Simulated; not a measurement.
Input (CCSD(T)/aug-cc-pV(D+d)Z): A basis named .json is the Basis Set Exchange file of that set.

Input:
```yaml
crystal:
  periodic: [false, false, false]
  atoms:
    - {symbol: B, position_ang: [-0.00000000, -0.00000000, -1.23654853]}
    - {symbol: Cl, position_ang: [0.00000000, 0.00000000, 0.36369074]}
basis:
  gaussian:
    orbitals: aug-cc-pV_D+d_Z.json
total_charge: 1
magnetization: {spin_polarized: true, initial_magnetization: 1}
correlation: {method: ccsd_t, electrons: outside_noble_gas}
output: {forces: true}
```

Output:

```
WARN dft: RAYON_NUM_THREADS=1 ignored (pool sized by the plan → 1); use --threads N
Functional definition: HF
integrals: 0.04 GiB planned
530 factors; integrals over basis functions are off by at most 7.9e-4 eV
mean field: 0.12 GiB planned
mean field evaluation 1: about -13162.6142 eV, gradient 1.8e1 eV
mean field evaluation 2: about -13162.7761 eV, gradient 1.8e1 eV
mean field evaluation 4: about -13165.2063 eV, gradient 2.5e0 eV
mean field evaluation 8: about -13165.3304 eV, gradient 2.0e-1 eV
mean field evaluation 16: about -13165.3321 eV, gradient 1.1e-5 eV
mean field evaluation 32: about -13160.5267 eV, gradient 6.9e-1 eV
mean field -13165.33207705 eV, -483.8170300492 hartree, gradient 1.4e-6 eV, S^2 0.761301; 0 other end points of the search recorded, 0 dependent functions left out
6 core orbitals not correlated
reference -13165.33207705 eV, -483.8170300492 hartree; 5, 4 occupied and 44, 45 virtual orbitals, 530 factors
densities: 0.18 GiB planned
second order -4.98784362 eV of doubles, -0.00000000 eV of singles
coupled cluster: 0.15 GiB planned
cycle   1  -5.27889266 eV  change   -2.9e-1 eV  update   6.9e-2
cycle   2  -5.43154821 eV  change   -1.5e-1 eV  update   2.4e-2
cycle   3  -5.48848779 eV  change   -5.7e-2 eV  update   1.6e-2
cycle   4  -5.48649028 eV  change    2.0e-3 eV  update   4.9e-3
cycle   5  -5.48684367 eV  change   -3.5e-4 eV  update   1.9e-3
cycle   6  -5.48761013 eV  change   -7.7e-4 eV  update   8.9e-4
cycle   7  -5.48799888 eV  change   -3.9e-4 eV  update   3.8e-4
cycle   8  -5.48804868 eV  change   -5.0e-5 eV  update   1.2e-4
cycle   9  -5.48802028 eV  change    2.8e-5 eV  update   4.3e-5
cycle  10  -5.48802198 eV  change   -1.7e-6 eV  update   1.7e-5
cycle  11  -5.48802175 eV  change    2.3e-7 eV  update   5.9e-6
cycle  12  -5.48801997 eV  change    1.8e-6 eV  update   2.0e-6
perturbative correction -0.23722437 eV, -0.0087178348 hartree
the calculation of the forces begins
Total energy: -13171.05732140 eV, -484.0274288981 hartree
Atom 0 at    -0.000000    -0.000000    -1.236549 Å, force     0.000000    -0.000000    -0.850551 eV/Å
Atom 1 at     0.000000     0.000000     0.363691 Å, force    -0.000000     0.000000     0.850551 eV/Å
Dipole moment:    -0.000000    -0.000000    -0.560627 e Å
```
